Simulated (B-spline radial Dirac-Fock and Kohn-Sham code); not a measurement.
Dipole and non-dipole photoemission parameters of Th 6p1/2

System: neutral thorium, configuration 1s2 2s2 2p6 3s2 3p6 3d10 4s2 4p6 4d10 4f14 5s2 5p6 5d10 6s2 6p6 6d2 7s2; threshold 32.99 eV (orbital energy of the model). The computed values come from a B-spline atomic structure program: Dirac-Hartree-Slater photoionisation with a Latter tail; cross sections with all multipoles, angular parameters from the dipole term and its interference with E2.

```
hν (eV)  σ (kb)       β       γ       δ
   60.6    1110   1.847   0.150  -0.007
   67.7     780   1.779   0.203  -0.009
   67.8     777   1.778   0.203  -0.009
     80     470   1.639   0.270  -0.011
    100     242   1.378   0.325  -0.011
    114     165   1.197   0.336  -0.008
    129     115   1.010   0.325  -0.004
    158    64.3   0.667   0.264   0.006
    167    55.3   0.571   0.239   0.009
    214    29.2   0.199   0.104   0.028
    300    14.2  -0.012  -0.018   0.047
    414    8.34   0.185   0.059   0.048
    600    5.17   0.662   0.307   0.030
    628    4.90   0.722   0.338   0.027
    746    4.02   0.935   0.440   0.017
    851    3.46   1.079   0.496   0.011
   1200    2.31   1.372   0.542  -0.002
   1210       ?       ?       ?       ?
   2000    1.20   1.619   0.369  -0.010
   2170    1.08   1.642   0.326  -0.010
   2690   0.798   1.689   0.210  -0.010
 2984.4   0.685   1.704   0.156  -0.010
   3010   0.676   1.705   0.152  -0.010
   3810   0.470   1.725   0.051  -0.010
   6000   0.219   1.720   0.008  -0.010
 8047.8   0.128   1.694   0.123  -0.010
   9880  0.0859   1.667   0.275  -0.007
  10400  0.0775   1.659   0.322  -0.007
  11800  0.0600   1.639   0.452  -0.004
  13300  0.0468   1.617   0.594  -0.001
```

**Question.** Give the values at 1210 eV.

**Answer.** σ = 2.29 kb, β = 1.378, γ = 0.541, δ = -0.003.
